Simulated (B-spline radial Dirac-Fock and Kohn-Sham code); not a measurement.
# Atomic flerovium: differential elastic cross section for electrons at 194 eV

These are calculated numbers from a B-spline atomic structure program; the model is relativistic (Dirac) partial waves in the static field of the Dirac-Fock atom with Furness-McCarthy exchange, without polarisation or absorption potentials. Below a few hundred eV the neglected polarisation potential matters, most of all at small angles.

```csv
θ (°),dσ/dΩ (Å²/sr),Sherman function
0,47.6,0.000
10,19.6,0.017
20,3.16,0.068
30,0.381,0.041
40,0.112,-0.571
50,0.0459,-0.629
60,0.0505,0.358
70,0.0323,0.401
80,0.0439,-0.636
90,0.143,-0.387
100,0.153,-0.297
110,0.0358,-0.356
120,0.0348,0.561
130,0.172,0.209
140,0.148,0.195
150,0.00441,0.314
160,0.233,-0.111
170,0.893,-0.030
180,1.28,0.000
```

The total elastic cross section is 7.17 Å², the first transport cross section 1.70 Å² and the second, weighted with (3/2) sin²θ, 1.48 Å². The mean deflection is ⟨1 − cos θ⟩ = 0.236, and 12 % of the collisions scatter beyond 90°.

On this grid of angles the cross section has minima near 50°, 70°, 120°, 150°, from interference among the few low partial waves with large phase shifts.
